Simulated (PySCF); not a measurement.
A made-up structure of C2H3NSi, closed shell:

C1  (0.963, 1.795, -0.974)
C2  (0.671, 0.748, -0.438)
N3  (0.421, -0.388, 0.135)
Si4  (-0.736, -1.306, 0.714)
H5  (1.217, 2.713, -1.443)
H6  (1.619, 0.974, -0.839)
H7  (-0.353, -2.606, 1.289)
(Å)

It is relaxed with PBE-D4/def2-SVP and then PBE0-D4/def2-TZVP (PySCF 2.14 with density fitting (its default auxiliary sets; JK sets also for MP2 and CCSD(T))). Atoms count as bonded within 1.22 times the sum of their covalent radii (H–H: 0.88 Å). The end point is not checked to be a true minimum.

Problem. Does its bonding change? (A judgement: the text doesn't fix the answer.)

Solution. By the calculation: Yes. Formed: none; broken: C2–H6.

Where it ends: The first stage lowers the energy by 4.50 eV in 20 steps. It ends as C₂H₃NSi ([CH2][C][N][SiH]):
```csv
atom,x (Å),y (Å),z (Å)
C1,1.4040,1.4438,-0.9959
C2,0.6256,0.5857,-0.3831
N3,-0.0777,-0.2078,0.1784
Si4,-1.2669,-1.1433,0.9538
H5,1.0227,2.4118,-1.2920
H6,2.4334,1.1891,-1.2096
H7,-0.3194,-2.3219,1.1627
```

Labels in which every atom is bracketed show which atoms are joined, not bond orders.

For scale, one of the runs: PBE0-D4/def2-TZVP relaxation, 148 basis functions, launched by `OMP_NUM_THREADS=2 python run.py`. Time: 39 s of wall clock on 2 CPU threads of an AMD EPYC 7B13; the host was shared. Peak host memory: 1.4 GiB.
